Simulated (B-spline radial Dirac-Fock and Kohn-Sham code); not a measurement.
Calculated with an atomic code on a B-spline grid, using relativistic Hartree-Fock (Dirac-Fock) wave functions, averaged over the configuration.

Q: This computed X-ray form factor belongs to an atom or ion in its tabulated ground configuration. Which?

```
sin θ/λ (Å⁻¹)     f₀
         0.05  5.000
         0.35  4.992
         0.45  4.986
          0.5  4.983
          0.6  4.975
          1.1  4.918
            2  4.737
            3  4.441
            4  4.078
```

A: Bk⁹²⁺, with 5 electrons in [He] 2s2 2p1. f₀ tends to the number of electrons as s goes to zero, which the first rows give only roughly, and the rate of fall reflects the nuclear charge, 97.

Q: This computed X-ray form factor belongs to an atom or ion in its tabulated ground configuration. Which?

| sin θ/λ (Å⁻¹) | f₀ |
| --- | --- |
| 0.05 | 22.955 |
| 0.15 | 22.597 |
| 0.3 | 21.450 |
| 0.35 | 20.929 |
| 0.5 | 19.062 |
| 0.7 | 16.201 |
| 0.9 | 13.390 |
| 1.8 | 6.490 |
| 5 | 1.774 |

A: Mo¹⁹⁺, with 23 electrons in [Ar] 3d5. f₀ tends to the number of electrons as s goes to zero, which the first rows give only roughly, and the rate of fall reflects the nuclear charge, 42.

Q: This computed X-ray form factor belongs to an atom or ion in its tabulated ground configuration. Which?

```
sin θ/λ (Å⁻¹)      f₀
          0.1  13.991
         0.15  13.980
         0.19  13.967
         0.23  13.952
         0.54  13.742
         0.67  13.606
         0.83  13.404
          3.7   7.764
         4.58   6.583
```

A: Th⁷⁶⁺, with 14 electrons in [Ne] 3s2 3p2. f₀ tends to the number of electrons as s goes to zero, which the first rows give only roughly, and the rate of fall reflects the nuclear charge, 90.

Q: This computed X-ray form factor belongs to an atom or ion in its tabulated ground configuration. Which?

```tsv
sin θ/λ (Å⁻¹)	f₀
0.08	10.996
0.1	10.993
0.16	10.983
0.25	10.958
0.31	10.935
0.49	10.840
0.77	10.614
1.21	10.101
5.81	3.731
```

A: Hf⁶¹⁺, with 11 electrons in [Ne] 3s1. f₀ tends to the number of electrons as s goes to zero, which the first rows give only roughly, and the rate of fall reflects the nuclear charge, 72.

Q: This computed X-ray form factor belongs to an atom or ion in its tabulated ground configuration. Which?

| sin θ/λ (Å⁻¹) | f₀ |
| --- | --- |
| 0.05 | 99.405 |
| 0.15 | 94.947 |
| 0.2 | 91.445 |
| 0.35 | 78.707 |
| 0.8 | 49.808 |
| 1 | 42.753 |
| 1.4 | 33.213 |
| 1.8 | 26.340 |
| 4 | 11.449 |

A: Hs⁸⁺, with 100 electrons in [Rn] 5f14. f₀ tends to the number of electrons as s goes to zero, which the first rows give only roughly, and the rate of fall reflects the nuclear charge, 108.
